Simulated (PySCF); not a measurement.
Isomers of C8H12F2.

All values: PBE0/pcSseg-1 (PySCF) at GFN2-xTB geometries, gas phase, one conformer each.

Question: Rank by dipole moment, highest first.
A. `[CH2:1]=[C:2]([CH2:3][CH3:4])/[C:5]([CH3:6])=[CH:7]\[CH:8]([F:9])[F:10]` with C1–C2–C3–C4 77°, C1–C2–C5–C6 -125°, C5–C7–C8–F9 142°
B. `[F:1][C@@H:2]1[CH2:3][C@@H:4]2[CH2:5][CH2:6][CH2:7][CH2:8][C@:9]12[F:10]` with F1–C2–C3–C4 -138°, C2–C3–C4–C5 141°, C3–C4–C5–C6 -74°, C4–C5–C6–C7 -53°
C. `[CH2:1]=[C:2]1[CH2:3][CH2:4][CH2:5][CH2:6][C@@H:7]1[CH:8]([F:9])[F:10]` with C6–C7–C8–F9 58°, C1–C2–C3–C4 -119°, C2–C3–C4–C5 -57°, C3–C4–C5–C6 57°, C4–C5–C6–C7 -58°
D. `[CH3:1][CH2:2][C@@H:3]1[CH2:4][C@:5]12[C@H:6]([F:7])[C@:8]2([CH3:9])[F:10]` with C1–C2–C3–C4 160°

Answer: A (3.45 D), D (2.88 D), C (2.54 D), B (2.12 D).

Question: Rank by the highest IAO charge on any atom, lowest value first.
A. `[CH2:1]=[C:2]([CH3:3])[C@@H:4]([CH3:5])[C@H:6]1[C@H:7]([F:8])[C@@H:9]1[F:10]` with C1–C2–C4–C5 105°, C2–C4–C6–C7 68°
B. `[F:1][C@@H:2]1[CH2:3][C@@H:4]2[CH2:5][CH2:6][CH2:7][CH2:8][C@:9]12[F:10]` with F1–C2–C3–C4 -138°, C2–C3–C4–C5 141°, C3–C4–C5–C6 -74°, C4–C5–C6–C7 -53°
C. `[F:1][CH2:2][C@@:3]12[CH2:4][C@@H:5]([F:6])[CH2:7][CH2:8][C@@H:9]1[CH2:10]2` with F1–C2–C3–C4 -67°, C2–C3–C4–C5 161°, C3–C4–C5–F6 -170°, C4–C5–C7–C8 69°, C5–C7–C8–C9 -51°
D. `[CH2:1]=[C:2]([CH2:3][CH3:4])/[C:5]([CH3:6])=[CH:7]\[CH:8]([F:9])[F:10]` with C1–C2–C3–C4 77°, C1–C2–C5–C6 -125°, C5–C7–C8–F9 142°

Answer: A (+0.165 e), C (+0.189 e), B (+0.287 e), D (+0.437 e).

All values together:

```tsv
SMILES	μ (D)	HOMO (eV)	LUMO (eV)	lowest IAO charge (e)	highest IAO charge (e)	lowest Hirshfeld charge (e)	highest Hirshfeld charge (e)
F[C@@H]1C[C@@H]2CCCC[C@@]21F	2.12	-8.27	1.20	-0.331 (F)	+0.287 (C)	-0.124 (F)	+0.095 (C)
CC[C@@H]1C[C@]12[C@H](F)[C@]2(C)F	2.88	-7.52	1.10	-0.439 (C)	+0.290 (C)	-0.123 (C)	+0.084 (C)
FC[C@@]12C[C@@H](F)CC[C@@H]1C2	2.80	-8.02	1.35	-0.336 (F)	+0.189 (C)	-0.123 (F)	+0.066 (C)
C=C1CCCC[C@@H]1C(F)F	2.54	-7.38	0.21	-0.343 (C)	+0.450 (C)	-0.119 (C)	+0.150 (C)
C=C(C)[C@@H](C)[C@H]1[C@H](F)[C@@H]1F	2.60	-7.36	0.34	-0.426 (C)	+0.165 (H)	-0.119 (C)	+0.055 (H)
C=C(CC)/C(C)=C\C(F)F	3.45	-7.33	-0.70	-0.420 (C)	+0.437 (C)	-0.119 (F)	+0.137 (C)
```

Conformers: `[F:1][C@@H:2]1[CH2:3][C@@H:4]2[CH2:5][CH2:6][CH2:7][CH2:8][C@:9]12[F:10]` with F1–C2–C3–C4 -138°, C2–C3–C4–C5 141°, C3–C4–C5–C6 -74°, C4–C5–C6–C7 -53°; `[CH3:1][CH2:2][C@@H:3]1[CH2:4][C@:5]12[C@H:6]([F:7])[C@:8]2([CH3:9])[F:10]` with C1–C2–C3–C4 160°; `[F:1][CH2:2][C@@:3]12[CH2:4][C@@H:5]([F:6])[CH2:7][CH2:8][C@@H:9]1[CH2:10]2` with F1–C2–C3–C4 -67°, C2–C3–C4–C5 161°, C3–C4–C5–F6 -170°, C4–C5–C7–C8 69°, C5–C7–C8–C9 -51°; `[CH2:1]=[C:2]1[CH2:3][CH2:4][CH2:5][CH2:6][C@@H:7]1[CH:8]([F:9])[F:10]` with C6–C7–C8–F9 58°, C1–C2–C3–C4 -119°, C2–C3–C4–C5 -57°, C3–C4–C5–C6 57°, C4–C5–C6–C7 -58°; `[CH2:1]=[C:2]([CH3:3])[C@@H:4]([CH3:5])[C@H:6]1[C@H:7]([F:8])[C@@H:9]1[F:10]` with C1–C2–C4–C5 105°, C2–C4–C6–C7 68°; `[CH2:1]=[C:2]([CH2:3][CH3:4])/[C:5]([CH3:6])=[CH:7]\[CH:8]([F:9])[F:10]` with C1–C2–C3–C4 77°, C1–C2–C5–C6 -125°, C5–C7–C8–F9 142°.

Cost: 6 timed runs behind this (PBE0/pcSseg-1 NMR shielding; inputs of 22 atoms) took 24 s to 1.7 min of wall time each (median 52 s), on one thread of various AMD EPYC and Arm Neoverse processors (where recorded). Some hosts were shared with other jobs.
